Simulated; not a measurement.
Reactions of `C[CH2][GeH]([OH])[OH]`.

Gas-phase electronic energies from the program, PBE0-D4/def2-TZVP geometries. CBS: MP2 limit from def2 TZ/QZ plus the TZ coupled-cluster correction, frozen cores. This one scheme is used for every species. Functionals use def2-TZVPP. For Ge, Se outer-core shells are correlated without core-valence functions, which leaves a few kJ/mol of doubt a bond. Scalar relativity is left out up to krypton. Each species was taken in one conformer, which may not be the lowest.

```json
{"reaction": "`C[CH2][GeH]([OH])[OH]` → `C[CH2][GeH]` + `OO`", "PBE0-D4 (kJ/mol)": "571", "MP2/CBS(def2) (kJ/mol)": "622", "B2PLYP (kJ/mol)": "576", "CCSD(T)/CBS(def2) (kJ/mol)": "586"}
{"reaction": "`C[CH2][GeH]([OH])[OH]` + `[OH][GeH]([F])[F]` → `CC[O][GeH]([F])[F]` + `[OH][GeH2][OH]`", "PBE0-D4 (kJ/mol)": "83", "MP2/CBS(def2) (kJ/mol)": "95", "B2PLYP (kJ/mol)": "80", "CCSD(T)/CBS(def2) (kJ/mol)": "88"}
{"reaction": "`C[CH2][GeH]([OH])[OH]` + `[OH][Ge][OH]` → `[OH][GeH]([OH])[OH]` + `C[CH2][Ge][OH]`", "PBE0-D4 (kJ/mol)": "55", "MP2/CBS(def2) (kJ/mol)": "59", "B2PLYP (kJ/mol)": "58", "CCSD(T)/CBS(def2) (kJ/mol)": "55"}
{"reaction": "`C[CH2][GeH]([OH])[OH]` + H₂ → `[OH][GeH2][OH]` + `CC`", "PBE0-D4 (kJ/mol)": "-27", "MP2/CBS(def2) (kJ/mol)": "-14", "B2PLYP (kJ/mol)": "-32", "CCSD(T)/CBS(def2) (kJ/mol)": "-20"}
{"reaction": "`C[CH2][GeH]([OH])[OH]` → `C[CH2][Ge][OH]` + H₂O", "PBE0-D4 (kJ/mol)": "144", "MP2/CBS(def2) (kJ/mol)": "150", "B2PLYP (kJ/mol)": "137", "CCSD(T)/CBS(def2) (kJ/mol)": "140"}
{"reaction": "`C[CH2][GeH]([OH])[OH]` + H–F → `[OH][GeH]([OH])[F]` + `CC`", "PBE0-D4 (kJ/mol)": "-89", "MP2/CBS(def2) (kJ/mol)": "-81", "B2PLYP (kJ/mol)": "-102", "CCSD(T)/CBS(def2) (kJ/mol)": "-84"}
{"reaction": "`C[CH2][GeH]([OH])[OH]` + `O[CH](Cl)[GeH3]` → `[OH][GeH]([OH])[GeH3]` + `CCC(O)Cl`", "PBE0-D4 (kJ/mol)": "-49", "MP2/CBS(def2) (kJ/mol)": "-36", "B2PLYP (kJ/mol)": "-43", "CCSD(T)/CBS(def2) (kJ/mol)": "-39"}
{"reaction": "`C[CH2][GeH]([OH])[OH]` + `[SiH3][SeH]` → `[OH][GeH2][OH]` + `CC[SiH2][SeH]`", "PBE0-D4 (kJ/mol)": "-5", "MP2/CBS(def2) (kJ/mol)": "-1", "B2PLYP (kJ/mol)": "-1", "CCSD(T)/CBS(def2) (kJ/mol)": "0"}
{"reaction": "`C[CH2][GeH]([OH])[OH]` + H–F → `[OH][GeH]([OH])[CH2]F` + CH₄", "PBE0-D4 (kJ/mol)": "58", "MP2/CBS(def2) (kJ/mol)": "78", "B2PLYP (kJ/mol)": "50", "CCSD(T)/CBS(def2) (kJ/mol)": "68"}
{"reaction": "`C[CH2][GeH]([OH])[OH]` + `CBF` → `[OH][GeH]([OH])[F]` + `CBCC`", "PBE0-D4 (kJ/mol)": "59", "MP2/CBS(def2) (kJ/mol)": "64", "B2PLYP (kJ/mol)": "60", "CCSD(T)/CBS(def2) (kJ/mol)": "64"}
```

Largest T1 diagnostic: 0.015, for `[OH][Ge][OH]`.

Wall times of runs on species here (2 to 13 atoms): PBE0-D4/def2-TZVPP single point (23 runs), 0.05 to 17 s each on 2 to 4 threads, plus one NVIDIA H100 GPU for 2 of the runs; CCSD(T)/def2-TZVPP single point (23 runs), 0.1 s to 5.4 min each on 2 to 4 threads, plus one NVIDIA H100 GPU for 4 of the runs; PBE0-D4/def2-TZVP relaxation (23 runs), 0.15 to 35 s each on 2 to 4 threads, plus one NVIDIA H100 GPU for 3 of the runs; PBE0-D4/def2-TZVP vibrational analysis (19 runs), 0.15 s to 2.9 min each on 2 to 4 threads, plus one NVIDIA H100 GPU for one of the runs. They ran on various AMD EPYC, Arm Neoverse and Intel Xeon processors (where recorded). Some hosts and some GPUs were shared, so the times are rough. The program was a development build.
